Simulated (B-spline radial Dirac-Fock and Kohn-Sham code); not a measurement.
# Conversion-electron coefficients: Fm, 296 keV

Z = 100 (fermium), transition energy 296 keV. Model: a Dirac-Hartree-Slater potential of the neutral atom with a Latter tail (no hole, which puts coefficients of high multipoles low close above an edge), finite nucleus with surface currents. Program: a radial atomic solver. Subshells that would emit electrons below 1 keV are left out.

Input of the calculation (task.json; shells as n, l, electrons):

```json
{"items": [{
  "Z": 100,
  "q": 0,
  "cfg": [[1, 0, 2], [2, 0, 2], [2, 1, 6], [3, 0, 2], [3, 1, 6], [3, 2, 10], [4, 0, 2], [4, 1, 6], [4, 2, 10], [4, 3, 14], [5, 0, 2], [5, 1, 6], [5, 2, 10], [5, 3, 12], [6, 0, 2], [6, 1, 6], [7, 0, 2]],
  "A": 257,
  "rrms": 5.8852,
  "do": "conversion",
  "gamma": [296.0],
  "edges": {"K": 142659.17, "L1": 27619.22, "L2": 26792.77, "L3": 20893.04, "M1": 7179.71, "M2": 6784.93, "M3": 5392.11, "M4": 4760.33, "M5": 4491.54, "N1": 1925.93, "N2": 1739.42, "N3": 1359.21, "N4": 1061.41, "N5": 993.46, "N6": 599.63, "N7": 580.56, "O1": 445.89, "O2": 367.88, "O3": 268.68, "O4": 153.36, "O5": 138.57, "P1": 64.3}
}]}
```

Command: `python xray2_run.py task.json out`

| subshell | electron energy (keV) | E4 | M1 | M2 | M3 | M4 |
| --- | --- | --- | --- | --- | --- | --- |
| K | 153.34 | 0.451 | 1.67 | 4.19 | 7.76 | 14.0 |
| L1 | 268.38 | 1.04 | 0.314 | 1.27 | 4.34 | 15.1 |
| L2 | 269.21 | 7.65 | 0.0483 | 0.221 | 1.01 | 4.40 |
| L3 | 275.11 | 1.51 | 0.00111 | 0.109 | 1.90 | 15.9 |
| M1 | 288.82 | 0.349 | 0.0766 | 0.332 | 1.24 | 4.73 |
| M2 | 289.22 | 2.37 | 0.0133 | 0.0638 | 0.306 | 1.41 |
| M3 | 290.61 | 0.471 | 0.000315 | 0.0333 | 0.612 | 5.47 |
| M4 | 291.24 | 0.0750 | 1.23e-05 | 0.000640 | 0.0124 | 0.144 |
| M5 | 291.51 | 0.0418 | 7.13e-06 | 3.66e-05 | 0.00333 | 0.132 |
| total |  | 15.2 | 2.16 | 6.39 | 18.0 | 66.1 |

Task: For a pure M2 transition, what fraction of decays emits a photon?

Result: 1/(1 + α) = 0.135 with the total α = 6.39; the total includes the outer subshells that are not listed.
